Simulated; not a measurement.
Lr5+, 98 electrons, occupied as [Rn] 5f12 (the NIST ground configuration). Calculated with a radial shooting solver on a logarithmic mesh with Libxc functionals: Dirac Kohn-Sham, PBE, spin-unpolarised, spherical densities, point nucleus; open shells fill j = l - 1/2 first.

Unscreened Slater integrals over Kohn-Sham orbitals (eV). Large and small components are both included.

integral,value
"F0(5f7/2,5f7/2)",26.221
"F2(5f7/2,5f7/2)",13.190
"F4(5f7/2,5f7/2)",8.6880
"F6(5f7/2,5f7/2)",6.4098
"F0(5f7/2,5f5/2)",26.541
"F2(5f7/2,5f5/2)",13.348
"F4(5f7/2,5f5/2)",8.7954
"G2(5f7/2,5f5/2)",13.321
"G4(5f7/2,5f5/2)",8.7807
"G6(5f7/2,5f5/2)",6.4803
"F0(5f7/2,6p3/2)",19.339
"F2(5f7/2,6p3/2)",8.0500
"G2(5f7/2,6p3/2)",4.4401
"G4(5f7/2,6p3/2)",3.4234
"F0(5f7/2,6p1/2)",21.818
"G4(5f7/2,6p1/2)",5.1209
"F0(5f5/2,5f5/2)",26.872
"F2(5f5/2,5f5/2)",13.524
"F4(5f5/2,5f5/2)",8.9174
"F0(5f5/2,6p3/2)",19.446
"F2(5f5/2,6p3/2)",7.9419
"G2(5f5/2,6p3/2)",4.2051
"G4(5f5/2,6p3/2)",3.2701
"F0(5f5/2,6p1/2)",21.978
"G2(5f5/2,6p1/2)",6.6729
"F0(6p3/2,6p3/2)",16.699
"F2(6p3/2,6p3/2)",9.2131
"F0(6p3/2,6p1/2)",17.919
"G2(6p3/2,6p1/2)",8.9025
"F0(6p1/2,6p1/2)",19.630

The calculation behind this took 0.18 s on one thread (processor not recorded).
